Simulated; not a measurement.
MnCl tetracyanoporphyrin (C24H8ClMnN8), 42 atoms. Hardware: 2 threads of AMD EPYC 7R13 on a shared host and a share (18 GiB) of an NVIDIA H100 80GB HBM3.

The 6-31G sets use Cartesian d functions. Single mean-field runs in def2-SVP are fitted with def2-universal-jkfit.

**Question.** How many basis functions does each of these runs have, and roughly what does it cost? PBE-D4/def2-SVP, charge -1 quartet at the geometry of the charge 0 quintet, energy, from earlier orbitals; B97M-V/def2-SVP, charge 1 sextet at the geometry of the charge 0 quintet, energy, from earlier orbitals; BLYP-D4/def2-SVP, charge 0 triplet, energy, from earlier orbitals; HF/6-31G, charge 0 quintet, energy; HSE06-D4/def2-SVP, charge 0 quintet, energy, from earlier orbitals; B97M-V/def2-SVP, charge 0 quintet, energy, from earlier orbitals; BLYP-D4/def2-SVP, charge -1 quartet at the geometry of the charge 0 quintet, energy, from earlier orbitals; PBE with 50 % exact exchange/def2-SVP, charge 0 triplet, energy, from earlier orbitals; PBE-D4/def2-SVP, charge 0 quintet, energy, from earlier orbitals; PBE with 35 % exact exchange/def2-SVP, charge 0 quintet, energy, from earlier orbitals; PBE with 5 % exact exchange/def2-SVP, charge 0 quintet, energy, from earlier orbitals; PBE-D4/def2-SVP, charge 0 quintet, energy with a search over starts.

**Answer.** Other jobs shared the machine, so times can vary by a factor of up to 3. A dash marks memory too small to be measured apart from the calling script's.

| run | functions | fitting or Cholesky vectors | wall time | peak host memory (GiB) |
| --- | --- | --- | --- | --- |
| PBE-D4/def2-SVP, charge 0 quintet, energy, from earlier orbitals | 537 | 2952 | 6.5 s | 1.2 |
| BLYP-D4/def2-SVP, charge -1 quartet at the geometry of the charge 0 quintet, energy, from earlier orbitals | 537 | 2952 | 8.6 s | 1.3 |
| HSE06-D4/def2-SVP, charge 0 quintet, energy, from earlier orbitals | 537 | 2952 | 9 s | 1.2 |
| PBE with 5 % exact exchange/def2-SVP, charge 0 quintet, energy, from earlier orbitals | 537 | 2952 | 9 s | 1.2 |
| PBE-D4/def2-SVP, charge -1 quartet at the geometry of the charge 0 quintet, energy, from earlier orbitals | 537 | 2952 | 12 s | 1.3 |
| B97M-V/def2-SVP, charge 0 quintet, energy, from earlier orbitals | 537 | 2952 | 12 s | 2 |
| BLYP-D4/def2-SVP, charge 0 triplet, energy, from earlier orbitals | 537 | 2952 | 13 s | 1.3 |
| PBE with 35 % exact exchange/def2-SVP, charge 0 quintet, energy, from earlier orbitals | 537 | 2952 | 14 s | 1.2 |
| PBE with 50 % exact exchange/def2-SVP, charge 0 triplet, energy, from earlier orbitals | 537 | 2952 | 16 s | 1.3 |
| HF/6-31G, charge 0 quintet, energy | 346 | 4777 | 18 s | – |
| PBE-D4/def2-SVP, charge 0 quintet, energy with a search over starts | 537 | 2952 | 18 s | 1.6 |
| B97M-V/def2-SVP, charge 1 sextet at the geometry of the charge 0 quintet, energy, from earlier orbitals | 537 | 2952 | 26 s | 2.1 |
